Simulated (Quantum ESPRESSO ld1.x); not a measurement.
Values are calculated unless marked as measured or tabulated.
All-electron atom: Np XIV in [Hg].

Code: ld1.x of Quantum ESPRESSO 7.5. Model: Dirac Kohn-Sham, LDA (Slater exchange, Perdew-Zunger correlation), spin-unpolarised, spherical densities, point nucleus.

Energy parts (eV):
| part | energy |
|---|---|
| total | -784295 |
| kinetic | 968465 |
| electron-nucleus | -2014716 |
| Hartree | 274635 |
| exchange-correlation | -12679 |

Orbitals (lengths in bohr, moments of r in powers of bohr; r(max) is where P^2 peaks):
orbital,occ.,eigenvalue (eV),<r>,<r^4>,r(max),<1/r>
1s1/2,2,-119066,0.01343,1.847e-07,0.0079,125.4
2s1/2,2,-22503.3,0.05558,0.00002494,0.048,31.76
2p1/2,2,-21714.0,0.04495,0.00001423,0.035,31.64
2p3/2,4,-17676.0,0.05532,0.00002737,0.043,23.07
3s1/2,2,-5860.64,0.1448,0.0008872,0.135,11.53
3p1/2,2,-5502.27,0.1360,0.0007513,0.125,11.42
3p3/2,4,-4569.14,0.1546,0.001209,0.142,9.155
3d3/2,4,-4004.25,0.1332,0.0007629,0.110,9.061
3d5/2,6,-3816.07,0.1387,0.0008737,0.115,8.609
4s1/2,2,-1659.81,0.3143,0.01789,0.300,4.948
4p1/2,2,-1498.08,0.3124,0.01816,0.295,4.834
4p3/2,4,-1252.73,0.3493,0.02797,0.330,4.051
4d3/2,4,-995.965,0.3453,0.02908,0.317,3.875
4d5/2,6,-950.961,0.3563,0.03274,0.327,3.716
4f5/2,6,-613.220,0.3438,0.03386,0.279,3.457
4f7/2,8,-601.341,0.3491,0.03583,0.281,3.398
5s1/2,2,-531.044,0.6476,0.3057,0.621,2.225
5p1/2,2,-467.051,0.6709,0.3598,0.636,2.117
5p3/2,4,-405.996,0.7447,0.5422,0.706,1.833
5d3/2,4,-310.889,0.8144,0.8122,0.752,1.638
5d5/2,6,-301.282,0.8373,0.9040,0.777,1.583
6s1/2,2,-230.046,1.258,4.125,1.23,1.088

The highest occupied level is 6s1/2 at -230.05 eV. The density falls to 0.001 e/bohr^3 at r = 2.33 bohr. For comparison, the ionisation energy in NIST's Atomic Spectra Database is 233 eV (theoretical). In exact Kohn-Sham theory the highest level is minus the ionisation energy; the functional's error, spin-orbit coupling or QED terms that a run lacks, the filling of open shells and the uncertainty of a tabulated value can all part the two.

Run time: the calculation behind this took 1.4 s on one thread (processor not recorded).
